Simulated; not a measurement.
`CN1[SiH2][SiH]1F` + H₂ → `CN1[SiH2][SiH2]1` + H–F at 298.15 K and 1 bar (hydrogenolysis of the Si–F bond).

Gas-phase electronic energies from the program, PBE0-D4/def2-TZVP geometries. CCSD(T)/CBS is the MP2 limit (def2-TZVPP, def2-QZVPP) plus CCSD(T) − MP2 in def2-TZVPP, frozen cores. This one scheme is used for every species.

| species | CCSD(T)/CBS energy (Eh) | H − E (kJ/mol) | S (J/(mol·K)) |
| --- | --- | --- | --- |
| `CN1[SiH2][SiH]1F` | -774.37016 | 212.1 | 347.6 |
| H₂ | -1.17544 | 35.1 | 130.4 |
| `CN1[SiH2][SiH2]1` | -675.10262 | 222.3 | 334.3 |
| H–F | -100.39570 | 33.5 | 173.6 |

H − E and S are ideal-gas, rigid-rotor, harmonic terms from PBE0-D4/def2-TZVP, for one conformer and one mirror image of each species. For small species the MP2-based limit differs from directly extrapolated CCSD(T) by up to some mEh (0.8 for H₂); such offsets cancel only in part. 1 Eh = 2625.50 kJ/mol, R = 8.31446 J/(mol·K).

Question: By hand: ΔE, ΔH, ΔS and ΔG.

Answer: ΔE = (-675.10262) + (-100.39570) − (-774.37016) − (-1.17544) = 0.04728 Eh = 124.1 kJ/mol. Δ(H − E) = 222.3 + 33.5 − 212.1 − 35.1 = 8.6, so ΔH = 132.7 kJ/mol. ΔS = 334.3 + 173.6 − 347.6 − 130.4 = 29.9 J/(mol·K). ΔG = 132.7 − 298.15 × (29.9)/1000 = 123.8 kJ/mol.

Question: By hand: the equilibrium constant, and the temperature at which ΔG would vanish if ΔH and ΔS stayed fixed.

Answer: log₁₀ K = −ΔG/(RT ln 10) = -21.7. ΔG = 0 at ΔH/ΔS = 4438 K, far beyond where these terms or the molecules hold.

ΔH outweighs TΔS. A doubt of 5 kJ/mol in ΔE shifts log₁₀ K by 0.9 here. Other conformers and mirror images would add mixing entropy, several J/(mol·K) or more a flexible species. Modes under 60 cm⁻¹, often nearly free rotors, make the harmonic entropy too high. These are equilibria of isolated gas molecules and say nothing of rates. Largest T1 diagnostic: 0.013 (customary marks: 0.02 for closed shells, 0.045 for open ones).

Wall times of runs on species here (2 to 11 atoms): CCSD(T)/def2-QZVPP single point (2 runs), 0.15 to 0.75 s each on 2 threads; PBE0-D4/def2-TZVP relaxation (4 runs), 0.15 to 42 s each on 2 to 4 threads; MP2/def2-QZVPP single point (2 runs), 24 to 34 s each on 2 to 4 threads; CCSD(T)/def2-TZVPP single point (4 runs), 0.1 s to 8.6 min each on 2 to 4 threads. The processor was Arm Neoverse V1 (where recorded). Some hosts were shared, and the program was a development build.
